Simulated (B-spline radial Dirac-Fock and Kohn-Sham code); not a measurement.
ΔSCF core binding energies without Breit or QED terms, calculated with a radial B-spline solver.

A sound run for neutral bohrium, configuration [Rn] 5f14 6d5 7s2 (predicted ground configuration): The ground state converged in 11 iterations, with total energy -41769.92745 Ha, virial ratio 1.73570 and highest orbital energy -7.86 eV. ΔSCF binding energies: K (1s) 170115.0 eV, L3 (2p3/2) 24553.4 eV, M5 (3d5/2) 5453.1 eV.

A second run, with one unsound setting: The ground state converged in 12 iterations, with total energy -17630.88284 Ha, virial ratio 2.77436 and highest orbital energy -2.99 eV. ΔSCF binding energies: K (1s) 12759.8 eV, L3 (2p3/2) 8405.3 eV, M5 (3d5/2) 4464.6 eV.

```
iter   energy (Ha)        error
   1   -17161.61143246  1.87e+01
   2   -17446.23087443  4.81e+00
   3   -17621.69885600  1.10e+00
   4   -17630.52780185  2.59e-01
   5   -17630.79381601  9.79e-02
   6   -17630.87798784  1.76e-02
   7   -17630.88247175  2.36e-03
   8   -17630.88280070  6.43e-04
   9   -17630.88283906  1.17e-04
  12   -17630.88284102  8.40e-07
```

Task: Which fault fits the second run best?
A. speed of light below Z
B. unbound anion
C. nuclear radius in wrong units
D. damping too heavy

Result: C. The input had radius_factor = 1000.0: radius_factor inflates the nucleus far beyond its size, which weakens the binding of the inner electrons.
